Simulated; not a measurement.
Problem. Coulomb parameter of the 3d shell of the nickel ion Ni+ in the model configuration [Ar] 3d8 4s1, as a second difference U = [E(n + 1) + E(n - 1) - 2 E(n)] / (1)^2 with all orbitals relaxed. "Bare": the charge of the atom changes with n. "Screened": the 4s shell takes up the change at fixed total charge, which measures U(3d,3d) + U(4s,4s) - 2 U(3d,4s). All-electron calculation, scalar-relativistic Kohn-Sham, PBEsol, spin-unpolarised, spherical densities, finite nucleus; Fermi nuclear charge, rms radius 3.7757 fm. Program: a radial shooting solver on a logarithmic mesh with Libxc functionals. Estimate both.

Solution. U(bare) = 15.261 eV, U(screened by 4s) = 3.741 eV, against the Slater integral F0(3d,3d) = 25.796 eV with frozen orbitals.

Timing: 5 timed runs behind this took 0.06 to 0.08 s of wall time each (median 0.06 s), on one thread (processor not recorded).
